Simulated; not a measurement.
`C[SiH](F)Cl` + `CBC` → `CB[SiH](C)F` + `CCl`  (formal exchange of groups at the Si–Cl bond)

Gas-phase electronic energies from the program, PBE0-D4/def2-TZVP geometries. CBS: MP2 limit from def2 TZ/QZ plus the TZ coupled-cluster correction, frozen cores. This one scheme is used for every species. Functionals use def2-TZVPP. B3LYP here is the variant with VWN-RPA as its local correlation; programs differ in this. Each species was taken in one conformer, which may not be the lowest.

Task: Is it downhill or uphill in electronic energy at CCSD(T)/CBS, and by how much? (Estimate.)

Result: the program gave: Uphill: ΔE = +213.3 kJ/mol.

Task: What do these levels give: PBE-D4, PBE0-D4, B3LYP-D4, ωB97M-V, HF/def2-QZVPP, MP2/def2-QZVPP? (Estimate.)

Result: Computed: PBE-D4 201.6, PBE0-D4 208.3, B3LYP-D4 209.0, ωB97M-V 218.7, HF/def2-QZVPP 218.2, MP2/def2-QZVPP 224.6 kJ/mol.

Largest T1 diagnostic among the species: 0.011.

From PBE to PBE0 (25 % exact exchange), in def2-TZVPP and without D4, ΔE moves by +6.9 kJ/mol.

Wall-clock times of runs on species here (5 to 13 atoms): PBE-D4/def2-TZVPP single point (4 runs), 1.4 to 2.8 s each on 2 to 4 threads; PBE0-D4/def2-TZVP vibrational analysis (3 runs), 16 s to 1.7 min each on 2 threads. The processor was Arm Neoverse V1 (where recorded). Some hosts were shared, and the program was a development build.
